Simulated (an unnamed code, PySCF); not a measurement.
Complex: AsH3 (SMILES [AsH3]) (first 4 atoms) with H4OSi (SMILES O[SiH3]); geometry from B3LYP-D3(BJ)/def2-TZVP, rigid monomers moved along the line of their centres of mass till As1···H7 is 2.99 Å.
(charge 0, multiplicity 1):
```xyz
10

As    -0.37087    -0.12669    -0.24454
H     -1.82746    -0.18720    -0.67451
H      0.14982    -0.50947    -1.62038
H     -0.25697     1.36492    -0.51510
O      0.84686    -1.36813     3.29184
Si     0.72396    -0.10952     4.34849
H      0.58791    -1.20010     2.37635
H      1.60894     1.02197     3.96986
H      1.12903    -0.63298     5.66875
H     -0.66425     0.41445     4.42480
```

Counterpoise-corrected where a basis set is named; no monomer relaxation.

Frozen-core correlation. Filled d and f shells under p-block atoms count as core. CBS: X⁻³ extrapolation of the correlation energy, Hartree–Fock from the larger set.

Codes used: the unnamed code with Gaussian orbitals; PySCF for the dispersion terms. Values without a source in brackets are computed.

PBE/def2-TZVPPD gives -2.39 kcal/mol for the interaction energy.

Question: Predict the shift from PBE, with its sign, for: PBE-D3(BJ)/def2-TZVPPD, r2SCAN/def2-TZVPPD, B3LYP/def2-TZVPPD, wB97M-V/def2-TZVPPD, MP2/CBS(def2-SVPD, def2-TZVPPD), MP2/CBS(def2-SVPD, def2-TZVPPD) + ΔCCSD(T)/def2-SVPD.

Answer: PBE-D3(BJ)/def2-TZVPPD -0.77; r2SCAN/def2-TZVPPD 0.06; B3LYP/def2-TZVPPD 0.66; wB97M-V/def2-TZVPPD -0.20; MP2/CBS(def2-SVPD, def2-TZVPPD) -0.20; MP2/CBS(def2-SVPD, def2-TZVPPD) + ΔCCSD(T)/def2-SVPD -0.11 kcal/mol. 2 of 6 lie above PBE; the widest gap is to PBE-D3(BJ)/def2-TZVPPD.
